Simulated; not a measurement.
Reaction (formal exchange of groups at a B–N bond): `B[N](C)[ZnH]` + `C=C=NC` → `BN=C=C` + `C[N](C)[ZnH]`

Calculated with an electronic-structure code (gas phase, PBE0-D4/def2-TZVP geometries, no zero-point term in ΔE). CCSD(T)/CBS adds triple-zeta CCSD(T) − MP2 to the extrapolated MP2 energy (def2 sets, frozen cores). DFT in def2-TZVPP. B3LYP here is the variant with VWN-RPA as its local correlation; programs differ in this. Scalar relativity is left out up to krypton.

`B[N](C)[ZnH]`:

```xyz
10

B     1.388    0.060    0.073
N     0.009   -0.060    0.054
C    -0.848    0.776   -0.757
Zn   -0.470   -1.425    1.207
H     2.013   -0.693    0.790
H     1.970    0.877   -0.592
H    -0.249    1.487   -1.333
H    -1.439    0.183   -1.462
H    -1.552    1.348   -0.143
H    -0.822   -2.554    2.163
```

`C=C=NC`:

Cartesian coordinates in Å:
```
C -1.059 -1.136 1.230
C -0.155 -0.338 0.722
N 0.716 0.403 0.326
C 0.808 0.896 -1.032
H -1.956 -0.730 1.678
H -0.914 -2.208 1.212
H 0.792 1.987 -1.010
H 0.000 0.533 -1.674
H 1.769 0.592 -1.450
```

`BN=C=C`:

Cartesian coordinates in Å:
```
B -1.295 0.721 -1.256
N -0.377 0.210 -0.365
C 0.420 -0.234 0.407
C 1.292 -0.719 1.253
H -0.899 1.394 -2.160
H -2.451 0.471 -1.090
H 2.346 -0.510 1.128
H 0.964 -1.332 2.082
```

`C[N](C)[ZnH]`:

Cartesian coordinates in Å:
```
C -1.072 0.741 0.198
N -0.042 -0.218 -0.092
C 1.268 0.278 0.230
Zn -0.358 -1.866 -0.784
H -2.063 0.353 -0.052
H -1.089 1.018 1.265
H -0.936 1.676 -0.370
H 1.361 0.533 1.299
H 2.042 -0.460 0.005
H 1.514 1.191 -0.336
H -0.624 -3.246 -1.363
```

| level | ΔE (kJ/mol) | difference from CCSD(T)/CBS |
| --- | --- | --- |
| B3LYP-D4 | 36.3 | -12.1 |
| ωB97X-V | 46.9 | -1.5 |
| ωB97M-V | 47.3 | -1.1 |
| r2SCAN | 36.9 | -11.5 |
| PBE0 | 40.2 | -8.2 |
| MP2/def2-TZVPP | 49.7 | 1.3 |
| MP2/def2-QZVPP | 47.9 | -0.5 |
| SCS-MP2/def2-QZVPP | 50.1 | 1.7 |
| HF/CBS(def2) | 49.0 | 0.6 |
| CCSD/CBS(def2) | 48.2 | -0.2 |
| CCSD(T)/CBS | 48.4 | 0 |

Largest T1 diagnostic among the species: 0.017.

From PBE to PBE0 (25 % exact exchange), in def2-TZVPP and without D4, ΔE moves by +5.7 kJ/mol.

Wall-clock times of runs on species here (8 to 11 atoms): PBE0-D4/def2-TZVPP single point (4 runs), 1.6 to 2.6 s each on 2 to 4 threads; wB97X-V/def2-TZVPP single point (4 runs), 4.8 to 7 s each on 2 to 4 threads; B97M-V/def2-TZVPP single point (3 runs), 5 to 8 s each on 2 to 4 threads; MP2/def2-QZVPP single point (2 runs), 9.5 to 15 s each on 2 threads; PBE0-D4/def2-TZVP relaxation (4 runs), 13 to 23 s each on 2 to 4 threads; PBE0-D4/def2-TZVP vibrational analysis (3 runs), 59 s to 2 min each on 2 to 4 threads. They ran on AMD EPYC 7B13 or Arm Neoverse V2. The hosts were shared with other jobs. The program was a development build.
